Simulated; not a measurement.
Relaxation of BFH₆NP (10 atoms, charge 0, multiplicity 1), to a largest force component of 0.03 eV/Å in at most 50 steps.

Level of theory: RKS PBE-D4/6-31G*.

```xyz
10
Properties=species:S:1:pos:R:3
B -0.085 -0.293 -0.127
H -0.063 -0.678 1.006
F 1.067 0.097 -0.715
N -1.284 -0.248 -0.856
H -2.163 -0.597 -0.478
H -1.353 0.155 -1.792
P -0.087 2.561 1.122
H -1.496 2.551 0.835
H -0.315 2.888 2.506
H -0.078 1.157 1.388
```

Where does it end, and by what steps?

It did not converge within its limit. The force dipped under the threshold on the way, but the program's further checks kept it going. After 49 steps the energy has fallen by 0.316 eV; H2 moved furthest, 2.17 Å.

```json
{"step": "0", "energy less start (eV)": "0.0000", "largest force component (eV/Å)": "0.430", "accepted": "yes"}
{"step": "2", "energy less start (eV)": "-0.1787", "largest force component (eV/Å)": "0.291", "accepted": "yes"}
{"step": "4", "energy less start (eV)": "-0.1948", "largest force component (eV/Å)": "0.192", "accepted": "yes"}
{"step": "6", "energy less start (eV)": "-0.2106", "largest force component (eV/Å)": "0.042", "accepted": "yes"}
{"step": "8", "energy less start (eV)": "-0.2162", "largest force component (eV/Å)": "0.154", "accepted": "yes"}
{"step": "10", "energy less start (eV)": "-0.2252", "largest force component (eV/Å)": "0.270", "accepted": "yes"}
{"step": "12", "energy less start (eV)": "-0.2346", "largest force component (eV/Å)": "0.047", "accepted": "yes"}
{"step": "14", "energy less start (eV)": "-0.2413", "largest force component (eV/Å)": "0.170", "accepted": "yes"}
{"step": "16", "energy less start (eV)": "-0.2504", "largest force component (eV/Å)": "0.211", "accepted": "yes"}
{"step": "18", "energy less start (eV)": "-0.2593", "largest force component (eV/Å)": "0.138", "accepted": "yes"}
{"step": "20", "energy less start (eV)": "-0.2644", "largest force component (eV/Å)": "0.334", "accepted": "yes"}
{"step": "22", "energy less start (eV)": "-0.2737", "largest force component (eV/Å)": "0.056", "accepted": "yes"}
{"step": "24", "energy less start (eV)": "-0.2812", "largest force component (eV/Å)": "0.256", "accepted": "yes"}
{"step": "26", "energy less start (eV)": "-0.2858", "largest force component (eV/Å)": "0.112", "accepted": "yes"}
{"step": "28", "energy less start (eV)": "-0.2882", "largest force component (eV/Å)": "0.063", "accepted": "yes"}
{"step": "30", "energy less start (eV)": "-0.2900", "largest force component (eV/Å)": "0.111", "accepted": "yes"}
{"step": "32", "energy less start (eV)": "-0.2911", "largest force component (eV/Å)": "0.076", "accepted": "yes"}
{"step": "34", "energy less start (eV)": "-0.2925", "largest force component (eV/Å)": "0.055", "accepted": "yes"}
{"step": "36", "energy less start (eV)": "-0.2931", "largest force component (eV/Å)": "0.046", "accepted": "yes"}
{"step": "38", "energy less start (eV)": "-0.2941", "largest force component (eV/Å)": "0.070", "accepted": "yes"}
{"step": "40", "energy less start (eV)": "-0.2961", "largest force component (eV/Å)": "0.052", "accepted": "yes"}
{"step": "42", "energy less start (eV)": "-0.2969", "largest force component (eV/Å)": "0.035", "accepted": "yes"}
{"step": "44", "energy less start (eV)": "-0.2988", "largest force component (eV/Å)": "0.300", "accepted": "no"}
{"step": "46", "energy less start (eV)": "-0.3053", "largest force component (eV/Å)": "0.046", "accepted": "yes"}
{"step": "48", "energy less start (eV)": "-0.3042", "largest force component (eV/Å)": "0.517", "accepted": "no"}
{"step": "49", "energy less start (eV)": "-0.3160", "largest force component (eV/Å)": "0.056", "accepted": "yes"}
```

```xyz
10
Properties=species:S:1:pos:R:3
B -0.240 -1.000 -0.315
H -0.046 -2.162 -0.578
F 0.549 -0.401 0.616
N -1.250 -0.257 -0.937
H -1.884 -0.658 -1.621
H -1.415 0.729 -0.719
P -0.634 2.658 1.112
H -1.074 2.199 2.398
H -0.616 4.036 1.519
H 0.751 2.450 1.415
```

Time of the run: 3.4 min on 1 thread of Arm Neoverse N1, with other jobs on the host, peak memory 0.15 GiB.
